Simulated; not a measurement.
Species: the strontium ion Sr4+. Configuration: [Ar] 3d10 4s2 4p4 (the NIST ground configuration). Calculated with a radial shooting solver on a logarithmic mesh with Libxc functionals: non-relativistic Kohn-Sham, BP86, spin-polarised, spherical densities, point nucleus; open shells are filled with parallel spins first (spin-orbit coupling, left out, can overturn this in heavy ions); relativity is left out, which matters for an element this heavy.

Radial electron density D(r) = 4 pi r^2 rho(r):

```
   r/bohr * D(r) (the largest magnitude, 57, reaches the edge; | marks zero)
 0.005521 |        *
 0.007132 |             *
 0.009287 |                   *
    0.012 |                          *
  0.01562 |                                  *
  0.02018 |                                        *
  0.02607 |                                            *
  0.03394 |                                           *
  0.04384 |                                        *
  0.05709 |                                     *
  0.07375 |                                        *
  0.09603 |                                                 *
    0.124 |                                                      *
   0.1615 |                                                *
   0.2086 |                                    *
   0.2717 |                                *
   0.3509 |                                     *
    0.457 |                                     *
   0.5903 |                        *
   0.7686 |           *
   0.9929 |      *
    1.293 |     *
     1.67 |   *
    2.175 |*
    2.809 *
    3.658 *
    4.725 *
```

D(r) has 3 maxima, at r = 0.0287, 0.125, 0.399 bohr, and minima at 0.0575, 0.257 bohr, inside which lie 2.06, 11.11 electrons.

Timing: the run behind this took 0.12 s (wall time) on one thread (processor not recorded).
